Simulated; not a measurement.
C3H4BCl, SMILES `ClC1=CCB1`. Charge 0, multiplicity 1.

Z-matrix (Å, degrees):
```
C
C 1 1.361
B 1 1.848 2 53.3
C 1 1.501 2 102.3 3 27.9
H 1 1.089 2 128.6 3 -139.6
Cl 2 1.692 1 130.2 3 154.9
H 3 1.191 1 143.3 2 -103.5
H 4 1.087 1 113.5 2 85.5
H 4 1.090 1 117.0 2 -142.3
```

What are the harmonic wavenumbers in cm⁻¹ at PBE0-D4/def2-TZVP (finite differences of forces, unscaled)? (An estimate is asked.)

Computed: 244, 304, 356, 500, 722, 778, 848, 898, 931, 967, 1022, 1063, 1126, 1228, 1273, 1466, 1567, 2669, 3102, 3143, 3167.

Is this a minimum?

Yes, all 21 modes are real.

Give the ideal-gas thermochemistry at 298.15 K and 1 bar (rigid rotor, harmonic oscillator; point group C1, symmetry number 1).

Zero-point energy 163.7 kJ/mol; H(298) − E = 178.9 kJ/mol; entropy 298.5 J/(mol·K), of which translation 164.5, rotation 107.6, vibration 26.4; G(298) − E = 89.9 kJ/mol.

And at 400, 500, 600, 800 and 1000 K?


| T (K) | H − E (kJ/mol) | S (J/mol/K) | G − E (kJ/mol) |
| --- | --- | --- | --- |
| 400 | 188.1 | 324.9 | 58.2 |
| 500 | 199.0 | 349.2 | 24.4 |
| 600 | 211.5 | 371.8 | -11.6 |
| 800 | 239.6 | 412.2 | -90.1 |
| 1000 | 270.9 | 447.1 | -176.1 |

Rotational constants (cm⁻¹)?

0.5413, 0.08112, 0.07332.

Wall times of runs on this molecule (9 atoms): PBE0-D4/def2-TZVP relaxation, 40 s; PBE0-D4/def2-TZVP vibrational analysis, 3.2 min. They ran on 2 threads of Arm Neoverse V1. The hosts were shared, so the times are rough. The program was a development build.
